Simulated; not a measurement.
Reactions of CH₄Cl₂SSi (`S[SiH](Cl)CCl`).

Gas-phase electronic energies from the program, PBE0-D4/def2-TZVP geometries. CBS: MP2 limit from def2 TZ/QZ plus the TZ coupled-cluster correction, frozen cores. This one scheme is used for every species, atoms too. Functionals use def2-TZVPP. Open shells (•) are unrestricted, without spin–orbit coupling. Spin–orbit coupling would lower the free atoms: a little for C, Cl, S, Si. def2 core potentials past Kr. For Sn outer-core shells are correlated without core-valence functions, so the limit isn't a true one: a few kJ/mol of doubt a bond, and 10 to 20 or more in all where bonds break to atoms. One conformer a species, not always the lowest.

```json
{"reaction": "`S[SiH](Cl)CCl` + `N[SiH](N)Cl` → `N[SiH](S)Cl` + `N[SiH](Cl)CCl`", "HF/CBS(def2) (eV)": "0.02", "PBE-D4 (eV)": "0.00", "ωB97M-V (eV)": "0.01"}
{"reaction": "`S[SiH](Cl)CCl` + NH₃ → `N[SiH](S)CCl` + HCl", "HF/CBS(def2) (eV)": "0.40", "PBE-D4 (eV)": "0.43", "ωB97M-V (eV)": "0.40"}
{"reaction": "`S[SiH](Cl)CCl` + `O[SiH2][Si](O)(F)F` → `O[SiH2][SiH](S)Cl` + `O[Si](F)(F)CCl`", "HF/CBS(def2) (eV)": "-0.14", "PBE-D4 (eV)": "-0.15", "ωB97M-V (eV)": "-0.15"}
{"reaction": "`S[SiH](Cl)CCl` + H₂ → `S[SiH2]Cl` + `CCl`", "HF/CBS(def2) (eV)": "-0.56", "PBE-D4 (eV)": "-0.17", "ωB97M-V (eV)": "-0.20"}
{"reaction": "`S[SiH](Cl)CCl` + `[SnH4]` → `S[SiH2]Cl` + `Cl[CH2][SnH3]`", "HF/CBS(def2) (eV)": "0.23", "PBE-D4 (eV)": "0.30", "ωB97M-V (eV)": "0.32"}
{"reaction": "`S[SiH](Cl)CCl` → `ClCCl` + `[SiH]S`", "HF/CBS(def2) (eV)": "3.35", "PBE-D4 (eV)": "3.29", "ωB97M-V (eV)": "3.42"}
{"reaction": "`S[SiH](Cl)CCl` + H₂O → `O[SiH](Cl)CCl` + H₂S", "HF/CBS(def2) (eV)": "-0.66", "PBE-D4 (eV)": "-0.34", "ωB97M-V (eV)": "-0.48"}
{"reaction": "`S[SiH](Cl)CCl` → C• + 2 Cl• + 4 H• + S• + Si•", "HF/CBS(def2) (eV)": "22.32", "PBE-D4 (eV)": "31.01", "ωB97M-V (eV)": "30.79"}
{"reaction": "`S[SiH](Cl)CCl` + `N[SiH](F)CF` → `FC[SiH](S)Cl` + `N[SiH](F)CCl`", "HF/CBS(def2) (eV)": "0.02", "PBE-D4 (eV)": "0.05", "ωB97M-V (eV)": "0.06"}
{"reaction": "`S[SiH](Cl)CCl` + CH₄ → `C[SiH](Cl)CCl` + H₂S", "HF/CBS(def2) (eV)": "0.54", "PBE-D4 (eV)": "0.64", "ωB97M-V (eV)": "0.58"}
```

(1) Give the CCSD(T)/CBS values in the same order. (Best estimate.)

Largest T1 diagnostic: 0.016, for `[SiH]S`.

Results:

(1) The program gave: 0.03, 0.41, -0.14, -0.19, 0.23, 3.47, -0.42, 30.61, 0.07, 0.60 eV.

Wall-clock times of runs on species here (2 to 11 atoms): PBE-D4/def2-TZVPP single point (25 runs), 0.1 to 3.9 s each; PBE0-D4/def2-TZVPP single point (25 runs), 0.05 to 6 s each; B97M-V/def2-TZVPP single point (18 runs), 0.15 to 13 s each; PBE0-D4/def2-TZVP relaxation (25 runs), 0.15 to 85 s each; PBE0-D4/def2-TZVP vibrational analysis (18 runs), 0.15 s to 2.5 min each; CCSD(T)/def2-TZVPP single point (25 runs), 0.1 s to 4.9 min each. They ran on 2 to 4 threads of various AMD EPYC, Arm Neoverse and Intel Xeon processors (where recorded). Some hosts were shared, so the times are rough. The program was a development build.
